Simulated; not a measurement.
A set of 12 reactions (atomization), with CCSD(T)/CBS values in kJ/mol:

```tsv
reaction	ΔE
`C[SiH](Cl)N=C=O` → 2 C• + Cl• + 4 H• + N• + O• + Si•	4137.6
`[OH][GeH]([OH])[GeH3]` → 2 Ge• + 6 H• + 2 O•	3104.0
`C[O][SnH3]` → C• + 6 H• + O• + Sn•	2793.0
`[SH][Ga][SH]`• → Ga• + 2 H• + 2 S•	1264.5
`O[Si@H](Cl)C[Si@@H](O)F` → C• + Cl• + F• + 6 H• + 2 O• + 2 Si•	5069.2
`FC[SiH2][SnH2][F]` → C• + 2 F• + 6 H• + Si• + Sn•	3450.9
`OC1(O)CB1F` → B• + 2 C• + F• + 4 H• + 2 O•	4093.1
`[CH3][SnH]([OH])[AlH2]` → Al• + C• + 7 H• + O• + Sn•	3351.1
`[OH][Zn][SH]` → 2 H• + O• + S• + Zn (atom)	1373.7
`C[SiH](O)I` → C• + 5 H• + I• + O• + Si•	3188.5
`O[SiH2]OC(O)F` → C• + F• + 5 H• + 3 O• + Si•	4269.7
`[CH3][SnH2][N]=C=O` → 2 C• + 5 H• + N• + O• + Sn•	3756.7
```

Isolated molecules relaxed with PBE0-D4/def2-TZVP; ΔE leaves out vibrations. CCSD(T)/CBS adds triple-zeta CCSD(T) − MP2 to the extrapolated MP2 energy (def2 sets, frozen cores). This one scheme is used for every species, atoms too. DFT in def2-TZVPP. B3LYP here is the variant with VWN-RPA as its local correlation; programs differ in this. No spin–orbit coupling; open shells (•) take unrestricted orbitals. Spin–orbit coupling would lower the free atoms: a little for Al, B, C, Cl, F, O, S, Si; clearly for Ga, Ge; strongly for I, Sn. def2 core potentials past Kr. For Ga, Ge, I, Sn outer-core shells are correlated without core-valence functions, so the limit isn't a true one: a few kJ/mol of doubt a bond, and 10 to 20 or more in all where bonds break to atoms. Scalar relativity is left out up to krypton. Each species was taken in one conformer, which may not be the lowest.

(1) Give the mean, mean absolute and largest difference (level minus CCSD(T)/CBS, kJ/mol) for: PBE-D4, r2SCAN-D4, ωB97M-V, B2PLYP, PBE, r2SCAN, B3LYP, MP2/def2-TZVPP, SCS-MP2/def2-TZVPP, HF/def2-QZVPP, MP2/def2-QZVPP, SCS-MP2/def2-QZVPP, MP2/CBS(def2), CCSD/CBS(def2). (Estimate.)

The largest T1 diagnostic in the set is 0.018, for Al• (customary mark 0.045).

CCSD(T)/CBS is a level of theory with its own doubt, and the functionals carry their triple-zeta basis error, so these figures describe this set and don't rank the functionals.

Results:

(1) The calculation gave: 
```json
{"level": "PBE-D4", "mean": "43.0", "mean absolute": "52.2", "largest": "173.7"}
{"level": "r2SCAN-D4", "mean": "-1.1", "mean absolute": "21.7", "largest": "43.1"}
{"level": "ωB97M-V", "mean": "-6.3", "mean absolute": "19.3", "largest": "-47.5"}
{"level": "B2PLYP", "mean": "-56.7", "mean absolute": "56.7", "largest": "-96.2"}
{"level": "PBE", "mean": "23.4", "mean absolute": "49.4", "largest": "156.6"}
{"level": "r2SCAN", "mean": "-5.9", "mean absolute": "23.2", "largest": "38.9"}
{"level": "B3LYP", "mean": "-61.3", "mean absolute": "61.3", "largest": "-122.6"}
{"level": "MP2/def2-TZVPP", "mean": "-32.1", "mean absolute": "38.8", "largest": "-95.7"}
{"level": "SCS-MP2/def2-TZVPP", "mean": "-56.6", "mean absolute": "56.6", "largest": "-89.9"}
{"level": "HF/def2-QZVPP", "mean": "-976.8", "mean absolute": "976.8", "largest": "-1349.9"}
{"level": "MP2/def2-QZVPP", "mean": "26.0", "mean absolute": "43.1", "largest": "100.3"}
{"level": "SCS-MP2/def2-QZVPP", "mean": "8.6", "mean absolute": "19.9", "largest": "48.1"}
{"level": "MP2/CBS(def2)", "mean": "65.1", "mean absolute": "66.8", "largest": "147.9"}
{"level": "CCSD/CBS(def2)", "mean": "-55.7", "mean absolute": "55.7", "largest": "-84.3"}
```

Wall times of runs on species here (5 to 13 atoms): PBE-D4/def2-TZVPP single point (12 runs), 2 to 4.5 s each on 2 to 4 threads, plus one NVIDIA H100 GPU for one of the runs; r2SCAN-D4/def2-TZVPP single point (12 runs), 3.6 to 8 s each on 2 to 4 threads, plus one NVIDIA H100 GPU for one of the runs; wB97M-V/def2-TZVPP single point (12 runs), 6.5 to 21 s each on 2 to 4 threads, plus one NVIDIA H100 GPU for one of the runs; MP2/def2-QZVPP single point (10 runs), 3.3 to 28 s each on 2 to 4 threads, plus one NVIDIA H100 GPU for 4 of the runs; PBE0-D4/def2-TZVP relaxation (12 runs), 17 s to 3.6 min each on 2 to 4 threads, plus one NVIDIA H100 GPU for 4 of the runs; PBE0-D4/def2-TZVP vibrational analysis (5 runs), 43 s to 2.9 min each on 2 to 4 threads, plus one NVIDIA H100 GPU for one of the runs. They ran on AMD EPYC 7R13 or Arm Neoverse V1 (where recorded). Some hosts and some GPUs were shared with other jobs. The program was a development build.
